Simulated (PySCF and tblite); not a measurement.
The numbers below are computed, except where a source is named.
C5H5F3, numbered as in [CH:1]#[C:2][CH2:3][CH2:4][C:5]([F:6])([F:7])[F:8].

Level: PBE0-D3(BJ)/def2-TZVP//PBE0-D3(BJ)/def2-SVP, thermal terms from GFN2-xTB, symmetry numbers and mirror pairs counted. Conformers within 4 kcal/mol (GFN2-xTB free energy) were kept, 7 at most. (PySCF 2.14, tblite 0.8.)

Rotational constants are equilibrium values for the commonest isotopes; dipoles come from the energy level named.

Torsions listed: C2–C3–C4–C5. Of a mirror pair one member is shown.

| conformer | shape | symmetry | weight % |
| --- | --- | --- | --- |
| 1 | -179° | Cs | 88.5 |
| 2 | 72° | C1 (pair) | 11.5 |

Sets of constants, in random order:

```
set  A (MHz)  B (MHz)  C (MHz)  abs μa (D)  abs μb (D)  abs μc (D)
  P     4910      970      955        1.52        0.46        0.04
  Q     3869     1315     1210        1.04        1.75        0.91
```

Q: Match each set to its conformer.

A: P is conformer 1, Q is conformer 2.

Timing: the run behind this (13 atoms in its input) took 2.2 min on one thread of Intel Xeon 6975P-C. The host was shared, so the time is rough.
